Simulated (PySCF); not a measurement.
C5H12ClSi (doublet state).
Cartesian coordinates in Å at the GFN2-xTB level; atoms count from 1:
```
atom  x, y, z in Å
C1    -2.4386   -1.1773   -0.1524
Si2   -1.5949    0.4349    0.3859
C3     0.2481    0.4303   -0.1344
C4     0.9295    1.7266    0.2908
C5     0.9892   -0.8023    0.4484
C6     2.3710   -0.9258   -0.0479
Cl7    3.6724   -0.3213    0.8618
H8    -2.0450   -2.0371    0.3818
H9    -2.3137   -1.3623   -1.2155
H10   -3.5041   -1.1323    0.0478
H11   -2.2496    1.5823   -0.2574
H12   -1.6801    0.5782    1.8453
H13    0.3124    0.3592   -1.2259
H14    0.3962    2.5849   -0.1119
H15    0.9404    1.8141    1.3751
H16    1.9573    1.7712   -0.0638
H17    0.4347   -1.6977    0.1507
H18    0.9876   -0.7370    1.5374
H19    2.5777   -1.0792   -1.0929
```

The hyperfine couplings belong to this conformer and change with its torsions.

Identity: `C[SiH2][C@@H](C)C[CH]Cl` [radical].

The calculation used UKS B3LYP, pcH-1 on C Cl H Si, non-relativistic, mean-field spin-orbit, GIAO in PySCF. Isolated species at its GFN2-xTB geometry (one conformer only). The geometry wasn't refined by DFT: couplings that depend on bond lengths, twists or pyramidal angles can differ widely from those at the functional's own minimum. Stability of the SCF solution: not tested.

Q: Break the g tensor into its mass correction, gauge correction and orbital-Zeeman/spin–orbit terms.

A: 
```csv
Δg (ppt),1,2,3
relativistic mass correction,-0.18,-0.18,-0.18
gauge correction,0.00,0.03,0.02
orbital Zeeman/spin–orbit,-0.51,5.20,6.91
total,-0.69,5.05,6.76
```

So g = 2.00163, 2.00737, 2.00908 and g_iso = 2.00602; the tensor is rhombic: the two nearest values differ by 23 % of g3 − g1. Axes: g2 points within 8° of the C6–Cl7 bond.

Q: How much does each term add to the isotropic shift?

A: The orbital-Zeeman/spin–orbit term 3.87, the mass correction -0.18 and the gauge correction 0.02 ppt, for a total of 3.71 ppt. The orbital-Zeeman/spin–orbit term is the largest in size. The mass correction is the same along every axis, so the anisotropy comes from the other two: their spans along these axes are 0.03 (gauge) and 7.43 ppt (orbital Zeeman/spin–orbit).

Q: What are the electron Larmor frequencies g μB B/h along the three axes at 330 mT?

A: 9.2450, 9.2716, 9.2794 GHz for g1, g2 and g3, a range of 34.4 MHz.

Q: In a frozen sample, at which fields do the three g values resonate at 9.5, 34, 94 and 263 GHz (hyperfine left aside), and which band first spreads them over more than twice a line width of 0.3 mT?

A: 
```tsv
band	GHz	B(g3) mT	B(g2) mT	B(g1) mT	spread mT
X	9.5	337.84	338.13	339.10	1.26
Q	34.0	1209.12	1210.15	1213.62	4.50
W	94.0	3342.87	3345.71	3355.32	12.44
J	263.0	9352.94	9360.87	9387.75	34.81
```

The spread grows in proportion to the frequency. X band is the first where it exceeds 0.6 mT.

The largest Mulliken spin populations are on C6 (+0.94), Cl7 (+0.09) and C5 (-0.07). C6 is the only atom above +0.15. The positive populations add up to 1.12 and the negative ones to -0.12, together 2S = 1. The angles at C6 add up to 356.9°, so it is nearly planar; its axial dipolar tensor and the negative coupling of its proton fit spin in a p orbital normal to that plane.

The HOMO–LUMO gaps are 6.24 eV among the α and 6.09 eV among the β orbitals.

Hardware: an Arm Neoverse V1 with one thread, on a shared host. Cost: 2.1 min of wall time (with the writing of density and orbital grids), 1.1 GiB resident at most.
